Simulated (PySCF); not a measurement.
# How the electrostatic solvation energy scales with the dielectric constant

System: H3OSi (SMILES [OH+]=[SiH2]), charge +1, singlet, geometry from GFN2-xTB. Level: B3LYP/def2-SVPD (PySCF). Sums are taken with unrounded values, so a last digit can differ.

IEF-PCM at a fixed geometry gives E(solvent) - E(gas) = -63.85 kcal/mol in dimethylsulfoxide (ε = 46.826). Other solvents: dichloromethane (ε = 8.93), toluene (ε = 2.3741), n-hexane (ε = 1.8819).

Q: Estimate the other solvents by scaling with f(ε) = 1 - 1/ε (Born, for a charge).

A: f = 0.9786 for dimethylsulfoxide; each estimate is -63.85 × f(ε)/0.9786.
| solvent | f(ε) | estimate (kcal/mol) | IEF-PCM run (kcal/mol) |
|---|---|---|---|
| dichloromethane | 0.8880 | -57.94 | -57.89 |
| toluene | 0.5788 | -37.76 | -37.62 |
| n-hexane | 0.4686 | -30.58 | -30.43 |
A sphere with this energy has the Born radius q²f/(2|ΔE|) = 2.54 Å. Cavity and dispersion terms are in neither column.
